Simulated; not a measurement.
CH7BOSi2, SMILES `B1C[SiH2][SiH2]O1`, relaxed with RKS PBE0-D4/def2-TZVP in the Gaussian-basis code of the program from a PBE-D4/def2-SVP geometry. The force threshold is 0.005 eV/Å; the program also tests the step.

The species carries charge 0 and has multiplicity 1.

Start:

```xyz
12

B     0.615    1.089   -0.949
C    -0.024    1.264    0.501
Si   -0.834   -0.376    1.048
Si    0.261   -1.574   -0.661
O     0.806   -0.153   -1.487
H     0.986    2.039   -1.622
H     0.825    1.492    1.187
H    -0.695    2.145    0.563
H    -2.329   -0.367    0.866
H    -0.517   -0.799    2.457
H     1.468   -2.384   -0.274
H    -0.562   -2.377   -1.629
```

```
step  energy (eV)  largest force (eV/Å)  largest move (Å)
   1  -19622.9414                 0.734             0.000
   2  -19622.9894                 0.437             0.026
   3  -19623.0007                 0.085             0.015
   4  -19623.0008                 0.143             0.014
   5  -19623.0015                 0.022             0.008
   6  -19623.0015                 0.015             0.006
   7  -19623.0015                 0.007             0.002
   8  -19623.0015                 0.002             0.002
```

End:

```xyz
12

B     0.610    1.076   -0.941
C    -0.027    1.252    0.497
Si   -0.827   -0.373    1.036
Si    0.267   -1.551   -0.665
O     0.805   -0.165   -1.458
H     0.965    2.009   -1.609
H     0.809    1.472    1.178
H    -0.686    2.121    0.558
H    -2.306   -0.356    0.869
H    -0.511   -0.780    2.431
H     1.450   -2.363   -0.275
H    -0.549   -2.342   -1.621
```

Hardware: 4 threads of an Arm Neoverse V2 on a shared host. Wall time 28 s, peak host memory 0.58 GiB.
